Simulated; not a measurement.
Which isomer of CH3BCl2Ge gives these data?

These gas-phase data were calculated for one isomer of CH3BCl2Ge at PBE0-D3(BJ)/pcseg-1 (harmonic, unscaled wavenumbers; equilibrium rotational constants with average atomic masses):

| Property | Result |
| --- | --- |
| rotational constants | 3.437, 0.956, 0.8461 GHz |
| all wavenumbers above 1500 cm⁻¹ | 3157, 3072, 2709 |

Candidates:

(1) `C[B](Cl)[Ge][Cl]`, a singlet
(2) `ClB[CH2][Ge][Cl]`, a singlet

Task: Which candidate do the data belong to?

Result: Candidate (2). The band at 2709 cm⁻¹ lies where the B–H stretch is expected; (1) has no mode between 2350 and 2900 cm⁻¹.

The same quantities for all candidates:

```
     rotational constants (GHz)  wavenumbers above 1500 cm⁻¹  E above the lowest, PBE0-D3(BJ)/pcseg-1 (kcal/mol)
(1)         2.475, 1.155, 1.092             3163, 3124, 3037                                                 6.6
(2)        3.437, 0.956, 0.8461             3157, 3072, 2709                                                 0.0
```

Each candidate is one conformer. Programs: an electronic-structure code.

Cost: 4 timed runs behind this (inputs of 8 atoms) took 57 s to 2.6 min of wall time each, on 2 threads of Intel Xeon Platinum 8259CL (Skylake/Cascade Lake). Launch command: `dft run input.yaml --threads 2 --pin off --max-ram 4350MiB --events-out events.jsonl --progress --plain --runs-dir runs`. The hosts were shared, and the program was a development build.
